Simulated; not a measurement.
The numbers below are computed, except where a source is named.
Species: Rh2+. Configuration: [Ar] 3d10 4p6 4d7 5s2 (not the ground configuration).

Level of theory: Dirac Kohn-Sham, PBE, spin-unpolarised, spherical densities, finite nucleus; open shells fill j = l - 1/2 first; Fermi nuclear charge, rms radius 4.4945 fm (a radial shooting solver on a logarithmic mesh with Libxc functionals).

Energy parts (eV):
part                       energy
total                 -130001.485
kinetic                135516.974
electron-nucleus      -313234.454
Hartree                 51451.229
exchange-correlation    -3735.235

Orbitals (lengths in bohr, moments of r in powers of bohr; <r^-3> diverges for s and p1/2; r(max) is where P^2 peaks):
orbital,occ.,eigenvalue (eV),<r>,<r^-3>,r(max),<r^4>
1s1/2,2,-23066.80,0.03263,-,0.02117,5.366e-06
2s1/2,2,-3377.031,0.1416,-,0.1199,0.0009676
2p1/2,2,-3129.791,0.1203,-,0.09293,0.0006349
2p3/2,4,-2985.133,0.1252,3021,0.09701,0.0007231
3s1/2,2,-635.5291,0.3902,-,0.3516,0.04676
3p1/2,2,-538.7179,0.3827,-,0.3382,0.04702
3p3/2,4,-513.8000,0.3934,528.5,0.3478,0.05221
3d3/2,4,-342.3826,0.3678,79.78,0.2897,0.04944
3d5/2,6,-337.4651,0.3712,75.50,0.2925,0.05112
4s1/2,0,-116.7689,0.9599,-,0.8736,1.612
4p1/2,2,-86.5920,1.026,-,0.9146,2.220
4p3/2,4,-82.3755,1.053,89.67,0.9377,2.464
4d3/2,4,-35.9632,1.302,9.124,1.072,7.034
4d5/2,3,-35.4128,1.314,8.587,1.080,7.299
5s1/2,2,-23.4048,2.468,-,2.202,69.20
5p1/2,0,-16.8557,2.884,-,2.536,132.3
5p3/2,0,-16.3580,2.954,10.61,2.601,145.0

The highest occupied level is 5s1/2 at -23.405 eV. The configuration is held as typed, so some empty levels lie below it. The density falls to 0.001 e/bohr^3 at r = 3.95 bohr. The electron density at the nucleus is 1.207e+05 e/bohr^3.

Timing: the run behind this took 0.1 s of wall time on one thread (processor not recorded).
